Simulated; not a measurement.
Cost and result up the ladder for Cu(CNMe)H (C2H4CuN) (8 atoms). The state is a singlet with charge 0. Geometry: PBE0-D4/def2-SVP.

Cartesian coordinates in Å:
```
C -0.8233 0.3885 -0.1055
C 1.4846 -0.7061 0.1928
Cu -2.4882 1.1823 -0.3223
N 0.2254 -0.1047 0.0259
H 1.8129 -0.6062 1.2377
H 2.2230 -0.2205 -0.4616
H 1.4278 -1.7740 -0.0635
H -3.8622 1.8407 -0.5034
```

The program on 2 threads of Arm Neoverse N1 on a shared host. Times are rough, and most runs start from the orbitals of an earlier one. r2SCAN0-D4/def2-TZVP serves as the yardstick here, not as an exact answer. Differences are given only for rows in sets of like size (and for xTB, whose basis is part of the method), since another set adds its own error. Binding counts from free atoms at the same level (C triplet, Cu doublet, N quartet, H doublet; other spins of the atoms weren't run), without zero-point energy or a counterpoise term.

Correlated methods freeze 12 core orbitals. No other spin state of charge 0 was run. Another isomer (singlet) lies 0.68 eV lower at PBE0-D4/def2-TZVP; other spin states weren't run for this one.

Correlated methods converge slowly with the basis.

```
                         level  functions  wall time
               PBE-D4/def2-SVP         93      2.1 s
              PBE0-D4/def2-SVP         93      2.8 s
           revPBE-D4/def2-TZVP        162      3.8 s
PBE-D4/def2-TZVP (with forces)        162      4.8 s
             PBE0-D4/def2-TZVP        162        6 s
           r2SCAN-D4/def2-TZVP        162        8 s
          r2SCAN0-D4/def2-TZVP        162        9 s
             CCSD(T)/def2-TZVP        162       77 s
```

Q: Estimate what each level gives for the binding energy per atom (eV).

A: 
```json
{"level": "PBE-D4/def2-SVP", "binding energy per atom (eV)": "3.98", "difference from r2SCAN0-D4/def2-TZVP (eV)": "–"}
{"level": "PBE0-D4/def2-SVP", "binding energy per atom (eV)": "3.82", "difference from r2SCAN0-D4/def2-TZVP (eV)": "–"}
{"level": "revPBE-D4/def2-TZVP", "binding energy per atom (eV)": "3.78", "difference from r2SCAN0-D4/def2-TZVP (eV)": "0.13"}
{"level": "PBE-D4/def2-TZVP (with forces)", "binding energy per atom (eV)": "3.90", "difference from r2SCAN0-D4/def2-TZVP (eV)": "0.24"}
{"level": "PBE0-D4/def2-TZVP", "binding energy per atom (eV)": "3.75", "difference from r2SCAN0-D4/def2-TZVP (eV)": "0.09"}
{"level": "r2SCAN-D4/def2-TZVP", "binding energy per atom (eV)": "3.78", "difference from r2SCAN0-D4/def2-TZVP (eV)": "0.12"}
{"level": "r2SCAN0-D4/def2-TZVP", "binding energy per atom (eV)": "3.66", "difference from r2SCAN0-D4/def2-TZVP (eV)": "0.00"}
{"level": "CCSD(T)/def2-TZVP", "binding energy per atom (eV)": "3.60", "difference from r2SCAN0-D4/def2-TZVP (eV)": "-0.05"}
```
